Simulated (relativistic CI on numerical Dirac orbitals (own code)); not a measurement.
**Electric-dipole lines of Bk²³⁺**

Computed by Dirac-Coulomb-Breit CI, orbitals from a KLI potential per configuration, model QED, unscaled Slater integrals (own radial code, finite nucleus).

Configuration list (outside the closed core [Kr] 4d10 4f14): 5s2 5p6 5d6, 5s2 5p6 5d5 5f, 5s2 5p5 5d7, 5s2 5p6 5d5 6s, 5s2 5p6 5d5 5g, 5s 5p6 5d7, 5s2 5p5 5d6 5f, 5s2 5p6 5d5 6p, 5s2 5p6 5d4 5f 6s, 5s2 5p6 5d4 6s 6p, 5s2 5p5 5d6 5g, 5s 5p6 5d6 5f, 5s2 5p6 5d5 7s, 5s2 5p6 5d5 8s, 5s2 5p6 5d4 6s2, 5s2 5p6 5d3 5f 6s2, 5s2 5p6 5d3 5g 6s2, 5s2 5p5 5d4 5f 6s2, 5p6 5d8, 5p5 5d9, 5p5 5d8 5f. Double excitations out of closed p, d and f shells are left out; levels of such configurations are missing from the list, as are those of other unlisted configurations, and high levels can miss mixing partners. These lack a partner that the ground configuration has and come out too high: 5s2 5p5 5d6 5g.

| λ vac (Å) | Lower | Upper | A (s⁻¹) | log gf | S velocity/length |
| --- | --- | --- | --- | --- | --- |
| 68.996 | 5s2 5p6 5d6 3F_4 [1] | 5s2 5p6 5d5 5f 3F°_4 [388] | 1.59e+12 | 1.01 | 0.74 |
| 69.116 | 5s2 5p6 5d6 3F_4 [1] | 5s2 5p6 5d5 5f 3H°_4 [385] | 1.62e+12 | 1.02 | 0.75 |
| 69.187 | 5s2 5p6 5d6 3F_4 [1] | 5s2 5p6 5d5 5f 3G°_5 [383] | 3.07e+12 | 1.38 | 0.77 |
| 69.189 | 5s2 5p6 5d6 3F_4 [1] | 5s2 5p6 5d5 5f 3F°_4 [382] | 2.41e+11 | 0.19 | 0.73 |
| 69.443 | 5s2 5p6 5d6 3F_4 [1] | 5s2 5p6 5d5 5f 3F°_4 [373] | 5.29e+10 | -0.46 | 0.74 |
| 69.445 | 5s2 5p6 5d6 3P_2 [2] | 5s2 5p6 5d5 5f 3P°_1 [397] | 3.54e+11 | -0.11 | 0.73 |
| 69.507 | 5s2 5p6 5d6 3P_2 [2] | 5s2 5p6 5d5 5f 3F°_2 [394] | 9.90e+10 | -0.45 | 0.74 |
| 69.579 | 5s2 5p6 5d6 3F_4 [1] | 5s2 5p6 5d5 5f 3G°_5 [371] | 3.34e+11 | 0.43 | 0.77 |
| 69.753 | 5s2 5p6 5d6 3F_4 [1] | 5s2 5p6 5d5 5f 3G°_4 [367] | 7.83e+10 | -0.29 | 0.74 |
| 69.829 | 5s2 5p6 5d6 3F_4 [1] | 5s2 5p6 5d5 5f 3D°_3 [363] | 2.66e+12 | 1.13 | 0.72 |
| 70.066 | 5s2 5p6 5d6 3P_2 [2] | 5s2 5p6 5d5 5f 3P°_2 [379] | 8.00e+11 | 0.47 | 0.74 |
| 70.617 | 5s2 5p6 5d6 3P_2 [2] | 5s2 5p6 5d5 5f 3D°_3 [363] | 1.11e+11 | -0.24 | 0.76 |
| 70.984 | 5s2 5p6 5d6 3F_4 [1] | 5s2 5p6 5d5 5f 3G°_5 [332] | 6.92e+10 | -0.24 | 0.75 |
| 71.229 | 5s2 5p6 5d6 3F_4 [1] | 5s2 5p6 5d5 5f 3H°_4 [327] | 6.99e+10 | -0.32 | 0.76 |
| 71.427 | 5s2 5p6 5d6 3F_4 [1] | 5s2 5p6 5d5 5f 3F°_4 [320] | 6.85e+10 | -0.33 | 0.74 |
| 71.502 | 5s2 5p6 5d6 3P_2 [2] | 5s2 5p6 5d5 5f 3P°_2 [341] | 9.91e+10 | -0.42 | 0.74 |
| 76.600 | 5s2 5p6 5d6 5D_4 [5] | 5s2 5p6 5d5 5f 3G°_5 [332] | 8.97e+10 | -0.06 | 0.72 |
| 76.625 | 5s2 5p6 5d6 5D_3 [4] | 5s2 5p6 5d5 5f 3H°_4 [327] | 1.32e+11 | 0.02 | 0.73 |
| 76.855 | 5s2 5p6 5d6 5D_3 [4] | 5s2 5p6 5d5 5f 3F°_4 [320] | 1.91e+11 | 0.18 | 0.73 |
| 76.885 | 5s2 5p6 5d6 5D_4 [5] | 5s2 5p6 5d5 5f 3H°_4 [327] | 1.30e+11 | 0.02 | 0.70 |
| 77.116 | 5s2 5p6 5d6 5D_4 [5] | 5s2 5p6 5d5 5f 3F°_4 [320] | 1.71e+11 | 0.14 | 0.70 |
| 77.285 | 5s2 5p6 5d6 3H_6 [8] | 5s2 5p6 5d5 5f 3G°_5 [340] | 8.71e+10 | -0.07 | 0.70 |
| 77.305 | 5s2 5p6 5d6 3D_3 [10] | 5s2 5p6 5d5 5f 3F°_2 [361] | 1.91e+11 | -0.07 | 0.65 |
| 77.589 | 5s2 5p6 5d6 3G_5 [7] | 5s2 5p6 5d5 5f 3G°_5 [332] | 2.49e+11 | 0.39 | 0.67 |
| 77.630 | 5s2 5p6 5d6 3H_6 [8] | 5s2 5p6 5d5 5f 3G°_5 [332] | 4.36e+11 | 0.64 | 0.66 |
| 78.118 | 5s2 5p6 5d6 3G_5 [7] | 5s2 5p6 5d5 5f 3F°_4 [320] | 9.10e+10 | -0.13 | 0.67 |
| 78.220 | 5s2 5p6 5d6 1G_4 [14] | 5s2 5p6 5d5 5f 3F°_3 [381] | 1.35e+11 | -0.06 | 0.67 |
| 84.097 | 5s2 5p6 5d6 5D_4 [5] | 5s2 5p6 5d5 5f 5G°_5 [170] | 4.26e+10 | -0.30 | 0.78 |
| 84.447 | 5s2 5p6 5d6 3H_6 [8] | 5s2 5p6 5d5 5f 3L°_7 [181] | 7.35e+10 | 0.07 | 0.78 |
| 84.729 | 5s2 5p6 5d6 3F_4 [1] | 5s2 5p6 5d5 5f 3I°_5 [71] | 5.76e+10 | -0.17 | 0.79 |

Terms are leading LS components. Brackets give the number of a level in order of energy, since labels repeat. The list gives strong lines, with weight on those to low levels, among the lowest 400 of 10539 levels, so that lines to higher ones, which can be the strongest, are missing. Levels whose partners in the same complex of configurations lie outside the list can be far off, and so can their lines. Rates are taken at the computed energies, electric ones in the length gauge. A velocity-to-length ratio far from 1 marks an uncertain rate.

At this charge energies of transitions that change n are usually good to better than 1 %, and those within a shell (Δn = 0) to a few per cent. Terms inside the open d or f shell come out 10 to 20 % too wide with unscaled integrals.

LS names give the leading component of a level, which can be under half, so a name can repeat, a term be missing and a line seem to break the LS rules.

Run time: the calculation behind this needed 11 s (wall time) on one thread of Intel Xeon 6975P-C (Granite Rapids). The host was shared with other jobs.
